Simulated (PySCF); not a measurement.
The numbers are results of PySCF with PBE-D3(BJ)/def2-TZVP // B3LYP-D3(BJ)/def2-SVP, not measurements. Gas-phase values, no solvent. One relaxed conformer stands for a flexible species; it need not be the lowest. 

Reference species (SMILES): `C=CC(=C)c1ccc([SiH3])cc1` (C–C–C–C torsion -170°, C–C–C–C torsion -127°) (neutral, multiplicity 1).

```yaml
LUMO: -2.12 eV
HOMO: -5.75 eV
```

Changed species: `C=C/C=C(/[SiH3])c1ccccc1` (C–C–C–C torsion -180°, Si–C–C–C torsion -89°).

### Question
What does the change do to the LUMO and HOMO?

### Answer
the LUMO decreases by 0.12 eV, to -2.24 eV; the HOMO falls by 0.13 eV, to -5.88 eV.
